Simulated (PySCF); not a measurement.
Vertical excitations of a molecule C₂H₆F₂OSi from TDDFT-PBE/def2-SVPD (PySCF 2.14.0), as energy in eV (oscillator strength): 5.99 (0.000), 6.35 (0.015), 6.73 (0.000), 6.88 (0.032), 6.91 (0.001), 7.07 (0.002), 7.43 (0.006), 7.50 (0.000), 7.56 (0.008), 7.56 (0.016). Lowest triplet (TDA): 5.76 eV. Geometry optimised at ωB97X-D3(BJ)/def2-SVP. The values are those of a single conformer.

**Question.** Identify the compound among the candidates.
(A) CC(F)(F)[SiH2]O
(B) O[SiH2]CC(F)F
(C) OC[C@@H](F)[SiH2]F
(D) O[SiH](CF)CF

**Answer.** D, O[SiH](CF)CF
